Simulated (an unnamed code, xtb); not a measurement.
**CH7AlBN+: which of two structures lies lower**

Structure a: a doublet given by its coordinates. Structure b: a doublet given by its coordinates. Both are isolated ions in the gas phase, relaxed with PBE0-D3(BJ)/def2-SVP.

a (Å):

```tsv
atom	x (Å)	y (Å)	z (Å)
C	2.4629	-0.2060	-0.2039
Al	-1.2456	-0.5477	0.1686
B	1.2659	-0.3892	-1.1514
N	0.0441	0.4801	-1.0332
H	2.3520	0.5251	0.6101
H	3.3172	0.1136	-0.8338
H	2.7881	-1.1760	0.2087
H	1.1919	-1.2278	-2.0116
H	0.2278	1.3984	-0.6109
H	-0.4263	0.6438	-1.9311
H	-0.4758	-1.8779	0.5758
```

Close contacts (Å): C1–B3 1.54, Al2–N4 2.04, B3–N4 1.50, C1–H5 1.10, C1–H6 1.11, C1–H7 1.10, Al2–H11 1.59, B3–H8 1.20, N4–H9 1.03, N4–H10 1.03.

b (Å):

```yaml
atoms:
  - { symbol: C, position_ang: [0.5665, -1.2079, 0.9707] }
  - { symbol: Al, position_ang: [1.4837, 0.1745, -0.0382] }
  - { symbol: B, position_ang: [1.0173, 1.6950, -2.3805] }
  - { symbol: N, position_ang: [0.2520, 0.6472, -1.6820] }
  - { symbol: H, position_ang: [0.8438, 2.8300, -2.0334] }
  - { symbol: H, position_ang: [1.8228, 1.3402, -3.1954] }
  - { symbol: H, position_ang: [0.1186, -0.2262, -2.2038] }
  - { symbol: H, position_ang: [-0.6499, 0.9428, -1.2919] }
  - { symbol: H, position_ang: [-0.4150, -0.8359, 1.3124] }
  - { symbol: H, position_ang: [1.1524, -1.5110, 1.8512] }
  - { symbol: H, position_ang: [0.4048, -2.0946, 0.3336] }
```

Close contacts (Å): C1–Al2 1.94, Al2–N4 2.11, B3–N4 1.47, C1–H9 1.10, C1–H10 1.10, C1–H11 1.10, B3–H5 1.20, B3–H6 1.20, N4–H7 1.03, N4–H8 1.03.

Q: Which of the two would you expect CCSD(T)/def2-SVP + ΔMP2/def2-TZVPP electronic energies to favour?

A: Structure a; the calculation gives E(b) − E(a) = +2.3 kcal/mol.

Level by level:

| level | geometry | E(b) − E(a) (kcal/mol) | departure from the last row (kcal/mol) | job, with rough time for the two |
| --- | --- | --- | --- | --- |
| PBE0-D3(BJ)/def2-SVP | PBE0-D3(BJ)/def2-SVP | +4.3 | +2.0 | optimisation, 2.7 min |
| HF/def2-SVP | PBE0-D3(BJ)/def2-SVP | +4.1 | +1.8 | part of the CCSD(T) run |
| MP2/def2-SVP | PBE0-D3(BJ)/def2-SVP | +3.9 | +1.6 | part of the CCSD(T) run |
| CCSD(T)/def2-SVP | PBE0-D3(BJ)/def2-SVP | +4.1 | +1.8 | single point |
| CCSD(T)/def2-SVP + ΔMP2/def2-TZVPP | PBE0-D3(BJ)/def2-SVP | +2.3 |  | single point, 37 s |

None of the levels shown reverses the order. The largest departure from CCSD(T)/def2-SVP + ΔMP2/def2-TZVPP is that of PBE0-D3(BJ)/def2-SVP, 2.0 kcal/mol. Levels run at GFN2-xTB geometries aren't shown. The last row adds to CCSD(T) the change of the MP2 difference between the two basis sets, here −1.8 kcal/mol.

With harmonic frequencies from PBE0-D3(BJ)/def2-SVP (ideal gas, rigid rotor, one conformer each, 298.15 K, 1 atm): on the last row, ΔE + ΔZPE = +2.8 kcal/mol. A mode under 50 cm⁻¹ makes harmonic enthalpies and free energies unreliable, so none is given.

Open shells are spin-unrestricted. The correlated steps freeze 8 core orbitals. Run with the unnamed code; the last row on 2 threads of Arm Neoverse V1 on a shared host.
